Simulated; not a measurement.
Computed with an electronic-structure code on PBE0-D4/def2-TZVP structures; ΔE is electronic, products minus reactants. CCSD(T)/CBS adds triple-zeta CCSD(T) − MP2 to the extrapolated MP2 energy (def2 sets, frozen cores). This one scheme is used for every species. Functionals use def2-TZVPP. Elements past krypton have def2 core potentials. For Sb outer-core shells are correlated without core-valence functions, which leaves a few kJ/mol of doubt a bond. Each species was taken in one conformer, which may not be the lowest.

Reaction (hydrogenolysis of a B–C bond): `CB[CH2][SbH2]` + H₂ → `BC` + `[CH3][SbH2]`

`CB[CH2][SbH2]`:

Z-matrix (Å, degrees):
```
C
B 1 1.566
H 1 1.094 2 112.8
H 1 1.099 2 107.1 3 115.3
H 1 1.093 2 114.7 3 -125.5
C 2 1.535 1 123.3 3 134.6
Sb 2 2.838 1 112.2 3 78.7
H 2 1.204 1 119.1 3 -46.0
H 6 1.089 2 118.4 1 156.8
H 6 1.091 2 117.9 1 17.9
H 7 1.714 2 64.1 1 -86.4
H 7 1.709 2 83.7 1 7.5
```

H₂:

Z-matrix (Å, degrees):
```
H
H 1 0.746
```

`BC`:

```xyz
7

B    -0.860   -0.168   -0.067
C     0.660    0.070    0.104
H    -1.276   -0.907   -0.915
H    -1.657    0.432    0.598
H     1.299   -0.750   -0.228
H     0.866    0.908   -0.585
H     0.967    0.417    1.092
```

`[CH3][SbH2]`:

Cartesian coordinates in Å:
```
C 0.459 0.039 -0.742
Sb -0.287 -0.805 1.104
H 1.546 0.094 -0.686
H 0.180 -0.619 -1.564
H 0.049 1.032 -0.911
H -1.912 -0.367 0.793
H -0.036 0.627 2.006
```

```json
{"level": "PBE-D4", "ΔE (kJ/mol)": "32.4", "difference from CCSD(T)/CBS": "6.3"}
{"level": "r2SCAN-D4", "ΔE (kJ/mol)": "27.9", "difference from CCSD(T)/CBS": "1.8"}
{"level": "ωB97X-V", "ΔE (kJ/mol)": "15.2", "difference from CCSD(T)/CBS": "-10.9"}
{"level": "ωB97M-V", "ΔE (kJ/mol)": "20.9", "difference from CCSD(T)/CBS": "-5.2"}
{"level": "PBE", "ΔE (kJ/mol)": "22.9", "difference from CCSD(T)/CBS": "-3.2"}
{"level": "HF/def2-TZVPP", "ΔE (kJ/mol)": "-20.2", "difference from CCSD(T)/CBS": "-46.3"}
{"level": "MP2/def2-TZVPP", "ΔE (kJ/mol)": "32.2", "difference from CCSD(T)/CBS": "6.1"}
{"level": "HF/def2-QZVPP", "ΔE (kJ/mol)": "-20.2", "difference from CCSD(T)/CBS": "-46.3"}
{"level": "MP2/def2-QZVPP", "ΔE (kJ/mol)": "33.8", "difference from CCSD(T)/CBS": "7.7"}
{"level": "HF/CBS(def2)", "ΔE (kJ/mol)": "-20.2", "difference from CCSD(T)/CBS": "-46.3"}
{"level": "CCSD(T)/CBS", "ΔE (kJ/mol)": "26.1", "difference from CCSD(T)/CBS": "0"}
```

Largest T1 diagnostic among the species: 0.013.

From PBE to PBE0 (25 % exact exchange), in def2-TZVPP and without D4, ΔE moves by −5.4 kJ/mol. In def2-TZVPP, CCSD(T) changes the Hartree–Fock value by +43.6 kJ/mol (the triples alone add +8.2 kJ/mol) and MP2 changes it by +52.4 kJ/mol. The D4 term adds +15.2 kJ/mol with B3LYP and +8.4 kJ/mol with PBE0; it sums over pairs of atoms, weighted by their polarisabilities, and B3LYP, whose exchange is more repulsive, gets the larger term.

B3LYP here is the variant with VWN-RPA as its local correlation; programs differ in this.

CCSD(T)/CBS has its own doubt, a few kJ/mol and more with outer-core shells, so smaller differences from it don't rank the levels.

Wall-clock times of runs on species here (2 to 12 atoms): PBE-D4/def2-TZVPP single point (4 runs), 0.1 to 1.9 s each on 2 to 4 threads; r2SCAN-D4/def2-TZVPP single point (4 runs), 0.2 to 3 s each on 2 to 4 threads; CCSD(T)/def2-QZVPP single point (2 runs), 0.15 to 6.5 s each on 2 threads, plus one NVIDIA H100 GPU for one of the runs; wB97M-V/def2-TZVPP single point (4 runs), 0.15 to 7.5 s each on 2 to 4 threads; CCSD(T)/def2-TZVPP single point (4 runs), 0.1 s to 2 min each on 2 to 4 threads; PBE0-D4/def2-TZVP vibrational analysis (3 runs), 0.15 to 38 s each on 2 threads. The processor was Intel Xeon Platinum 8488C (where recorded). Some hosts and some GPUs were shared, so the times are rough. The program was a development build.
